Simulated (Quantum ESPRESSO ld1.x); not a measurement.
Species: the scandium ion Sc9+. Configuration: [Ne] 3s2. All-electron calculation, Dirac Kohn-Sham, relativistic LDA (MacDonald-Vosko exchange, VWN5 correlation), spin-unpolarised, spherical densities, point nucleus. Program: ld1.x of Quantum ESPRESSO 7.5.

Normalised radial functions P(r) = r R(r) (large component), r in bohr:

r	3s1/2
0.00299	0.0701
0.003771	0.0867
0.004717	0.1060
0.005902	0.1289
0.007383	0.1557
0.009311	0.1877
0.01165	0.2223
0.01457	0.2595
0.01838	0.2989
0.02299	0.3340
0.02877	0.3612
0.03599	0.3728
0.04539	0.3585
0.05678	0.3078
0.07104	0.2108
0.08959	0.0561
0.1121	-0.1398
0.1402	-0.3577
0.1754	-0.5522
0.2212	-0.6598
0.2768	-0.6033
0.3463	-0.3468
0.4367	0.1070
0.5463	0.6189
0.6835	1.0317
0.8551	1.1864
1.078	1.0227
1.349	0.6678
1.688	0.3191
2.129	0.1007
2.663	0.0210

3s1/2: eigenvalue -214.67 eV, 2 radial nodes at r = 0.0960, 0.416 bohr, <r> = 0.927 bohr, 90 % of the charge inside 1.35 bohr.

Cost: the run behind this needed 1.3 s of wall time on one thread (processor not recorded).
